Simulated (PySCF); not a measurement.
Spectra and structures to be paired. Method: TDDFT CAM-B3LYP/def2-SVPD, vertical, gas phase, core orbitals frozen in the response (PySCF). Geometries: PBE0-D3(BJ)/def2-SVP; one conformer of each isolated species. Triplets are in the Tamm–Dancoff approximation. Relativistic effects are left out although some hold elements past zinc.

A. `C(C)(C)[O][GaH2-][N+]#CC` (C5H12GaNO)
B. `O=C(Cl)c1cccs1` (C5H3ClOS)
C. `C=CCC(F)(F)F` (C4H5F3)
D. `FB=S` (BFS)
E. `c1sccc1C(=O)Cl` (C5H3ClOS)

Lowest singlet levels (six at most, fewer where fewer were computed) with oscillator strengths:

1. 7.54 eV (f 0.432); 7.70 eV (f 0.041); 8.21 eV (f 0.002); 8.29 eV (f 0.001); 8.58 eV (f 0.014); 9.25 eV (f 0.001); T1 4.36 eV
2. 4.75 eV (f 0.007); 4.78 eV (f 0.207); 5.09 eV (f 0.128); 6.10 eV (f 0.000); 6.41 eV (f 0.017); 6.62 eV (f 0.000)
3. 6.12 eV (f 0.007); 6.17 eV (f 0.020); 6.34 eV (f 0.005); 6.40 eV (f 0.020); 6.59 eV (f 0.009); 6.61 eV (f 0.022); T1 5.88 eV
4. 4.80 eV (f 0.000); 5.08 eV (f 0.020); 5.39 eV (f 0.249); 6.23 eV (f 0.000); 6.40 eV (f 0.269); 6.55 eV (f 0.007); T1 3.54 eV
5. 5.84 eV (f 0.000); 6.07 eV (f 0.000 summed over 2 states); 6.66 eV (f 0.145 summed over 2 states); 8.44 eV (f 0.385); 8.79 eV (f 0.025 summed over 2 states); 8.93 eV (f 0.000 summed over 2 states); T1 5.01 eV

**Question.** Which spectrum belongs to which structure?

**Answer.** 1 = C, 2 = B, 3 = A, 4 = E, 5 = D.
- A: S1 at 6.12 eV, HOMO→LUMO+1 (50%), HOMO-1→LUMO+1 (38%); Löwdin shares by element: HOMO oxygen 48%, gallium 12%, hydrogen 10% or more, carbon 10% or more (atoms not listed hold the other 19%); LUMO carbon 53% or more, hydrogen 20% or more (atoms not listed hold the other 26%); HOMO -8.16 and LUMO 0.38 eV.
- B: S1 at 4.75 eV, HOMO-2→LUMO (84%); Löwdin shares by element: HOMO carbon 77% or more (atoms not listed hold the other 23%); LUMO carbon 47% or more, oxygen 16% (atoms not listed hold the other 37%); HOMO -8.98 and LUMO -1.38 eV; point group Cs, 2 of its 6 listed states under f = 0.0005.
- C: S1 at 7.54 eV, HOMO→LUMO (96%); Löwdin shares by element: HOMO carbon 83% or more (atoms not listed hold the other 17%); LUMO carbon 73% or more, hydrogen 7% or more (atoms not listed hold the other 20%); HOMO -9.43 and LUMO 0.84 eV.
- D: S1 at 5.84 eV, HOMO-1/HOMO→LUMO+1/LUMO+2 (99%); Löwdin shares by element: HOMO (one of a set within 0.03 eV) sulfur 70%, boron 26%, fluorine 5%; LUMO boron 68%, sulfur 20%, fluorine 12%; HOMO -9.75 and LUMO 0.21 eV; point group C∞v, 5 of its 10 listed states under f = 0.0005.
- E: S1 at 4.80 eV, HOMO-2→LUMO (86%); Löwdin shares by element: HOMO carbon 84% or more (atoms not listed hold the other 16%); LUMO carbon 43% or more, oxygen 20%, sulfur 14% (atoms not listed hold the other 23%); HOMO -8.99 and LUMO -1.03 eV; point group Cs, 2 of its 6 listed states under f = 0.0005.
B and E have S1 within 0.06 eV of each other; their strongest listed levels stand at 4.78 eV (f 0.207) and 6.40 eV (f 0.269).

A slash joins orbitals within 0.01 eV of each other, whose weights are summed (≥ marks a lower bound).

Cost: 5 timed runs behind this (TDDFT CAM-B3LYP/def2-SVPD; inputs of 3 to 20 atoms) needed 2.8 s to 23 min of wall time each (median 50 s), on one thread of various AMD EPYC and Arm Neoverse processors (where recorded). Some hosts were shared with other jobs.
